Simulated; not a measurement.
Reaction (cleavage of the B–Si bond): `B[SiH2]N[SiH3]` + `OC(F)Cl` → `BOC(F)Cl` + `[SiH3]N[SiH3]`

Isolated molecules relaxed with PBE0-D4/def2-TZVP; ΔE leaves out vibrations. CCSD(T)/CBS adds triple-zeta CCSD(T) − MP2 to the extrapolated MP2 energy (def2 sets, frozen cores). This one scheme is used for every species. DFT in def2-TZVPP. Each species was taken in one conformer, which may not be the lowest.

| level | ΔE (eV) |
| --- | --- |
| BLYP-D4 | -1.56 |
| BLYP | -1.56 |
| SCS-MP2/def2-TZVPP | -1.65 |
| CCSD(T)/def2-TZVPP | -1.58 |

Problem. What does CCSD(T)/CBS give? (Estimate.)

Solution. The program gave: -1.56 eV. The listed levels differ from it by 0.00, 0.00, -0.09, -0.02 eV.

Largest T1 diagnostic among the species: 0.013.

From BLYP to BHLYP (50 % exact exchange), in def2-TZVPP and without D4, ΔE moves by −0.07 eV. At CCSD(T), def2-SVP lies −0.17 eV from the extrapolated value and def2-TZVPP −0.02 eV. Leaving LDA and LC-ωPBE aside and taking each functional with its dispersion term where it has one, the values, not all of them listed here, spread over 0.21 eV, from CAM-B3LYP-D4 to revPBE-D4. LDA lies −0.10 eV from PBE without D4.

CCSD(T)/CBS has its own doubt, a few kJ/mol and more with outer-core shells, so smaller differences from it don't rank the levels.

Wall-clock times of runs on species here (6 to 12 atoms): revPBE-D4/def2-TZVPP single point (4 runs), 1.2 to 3.1 s each; PBE0-D4/def2-TZVP vibrational analysis (4 runs), 47 s to 2.8 min each. They ran on 2 to 4 threads of Arm Neoverse V1 or Arm Neoverse V2 (where recorded). Some hosts were shared, and the program was a development build.
